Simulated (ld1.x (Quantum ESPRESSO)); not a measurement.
# thorium (Th): TM pseudisation with LDA (PZ), scalar-relativistic reference atom.

| Item | Value |
| --- | --- |
| Element | thorium |
| Generator | ld1.x (Quantum ESPRESSO) 7.5 |
| Type | norm-conserving Troullier–Martins (Kleinman–Bylander form) |
| Functional | LDA (PZ) |
| Relativity | scalar-relativistic |
| Frozen core | [Xe] 4f14 5d10 |
| Valence charge | 12 |
| Reference configuration | 5f0 6s2 6p6 6d2 7s2 7p0 |
| Partial waves | 6s (bound): rc 1.90 bohr; 6p (bound): rc 3.20 bohr; 5f (bound, empty): rc 1.15 bohr; 6d (bound): rc 2.60 bohr |
| Local potential | the d channel |
| Core correction | Bessel-smoothed model core, default radius (core density twice the valence density) |

Occupied shells without a wave of their own: 7s. They enter only through the test configuration that unscreens the potential, and ld1.x also counts them in the model core charge.

Calculated quality:

```json
{
  "Cutoffs needed": "40 Ry and 70 Ry (the cutoffs (Ry, on a coarse ladder) from which the occupation-weighted sum of valence levels, in a spherical-Bessel basis at the reference potential, stays within 10 and 1 mRy of its value at 400 Ry) The cutoffs count occupied waves only; the empty 5f level needs 110 Ry at the loose tolerance.",
  "Ghost test": "no extra level below or beside the all-electron valence levels (s, p, f, d tested) (spherical-Bessel basis up to 400 Ry, 20 bohr box)",
  "Largest excitation error": "-2632 meV (all-electron minus pseudo) for 5f0 6s2 6p6 6d1 7s0 7p0, out of 7 test configurations"
}
```

The potential misses its own reference levels by up to 0.4 eV. ld1.x takes every shell without a wave as core, so the model core holds the 7s electrons as well and exchange and correlation see them twice. This cancels in the reference configuration, but the file is broken for other ones, and its errors say nothing about a proper core correction.

Generation and tests took about 3.9 s on one core of a shared server CPU.
